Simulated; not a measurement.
Cost and result up the ladder for Be(CCH)2 (C4H2Be) (7 atoms). Total charge 0; singlet. Geometry: r2SCAN-D4/def2-SVP.

```csv
atom,x (Å),y (Å),z (Å)
Be1,0.003,-0.003,0.003
C2,1.177,1.133,-0.042
C3,2.056,1.988,-0.077
H4,2.828,2.738,-0.107
C5,-1.172,-1.138,0.046
C6,-2.058,-1.986,0.076
H7,-2.835,-2.731,0.101
```

The program on 4 threads of Arm Neoverse V2 on a shared host. Times are rough, and most runs start from the orbitals of an earlier one. ωB97M-V/def2-TZVP serves as the yardstick here, not as an exact answer. Differences are given only for rows in sets of like size (and for xTB, whose basis is part of the method), since another set adds its own error. Binding counts from free atoms at the same level (Be singlet, C triplet, H doublet; other spins of the atoms weren't run), without zero-point energy or a counterpoise term.

B3LYP takes the VWN-RPA correlation. Correlated methods freeze 4 core orbitals.

Correlated methods converge slowly with the basis.

```tsv
level	functions	wall time
HF/STO-3G	27	0.1 s
HF/6-31G	49	0.15 s
B3LYP-D4/6-31G	49	0.3 s
PBE0-D4/def2-SVP	75	0.4 s
MP2/def2-TZVP	155	0.55 s
PBE-D4/def2-TZVP	155	0.7 s
PBE0-D4/def2-TZVP	155	0.85 s
PBE-D4/def2-TZVPD	188	1.1 s
CAM-B3LYP-D4/def2-TZVP (with forces)	155	1.3 s
r2SCAN-D4/def2-TZVP	155	1.4 s
r2SCANh-D4/def2-TZVP	155	1.5 s
ωB97X-V/def2-TZVP	155	2.5 s
ωB97M-V/def2-TZVP	155	2.8 s
CCSD(T)/def2-TZVPP	171	15 s
```

Estimate what each level gives for the binding energy per atom (eV).


```
                               level  binding energy per atom (eV)  difference from ωB97M-V/def2-TZVP (eV)
                           HF/STO-3G                          3.85                                       –
                            HF/6-31G                          3.34                                       –
                      B3LYP-D4/6-31G                          4.69                                       –
                    PBE0-D4/def2-SVP                          4.87                                       –
                       MP2/def2-TZVP                          4.80                                    0.03
                    PBE-D4/def2-TZVP                          4.96                                    0.19
                   PBE0-D4/def2-TZVP                          4.82                                    0.05
                   PBE-D4/def2-TZVPD                          4.97                                    0.20
CAM-B3LYP-D4/def2-TZVP (with forces)                          4.78                                    0.01
                 r2SCAN-D4/def2-TZVP                          4.81                                    0.04
                r2SCANh-D4/def2-TZVP                          4.76                                   -0.01
                   ωB97X-V/def2-TZVP                          4.73                                   -0.04
                   ωB97M-V/def2-TZVP                          4.77                                    0.00
                  CCSD(T)/def2-TZVPP                          4.60                                   -0.17
```
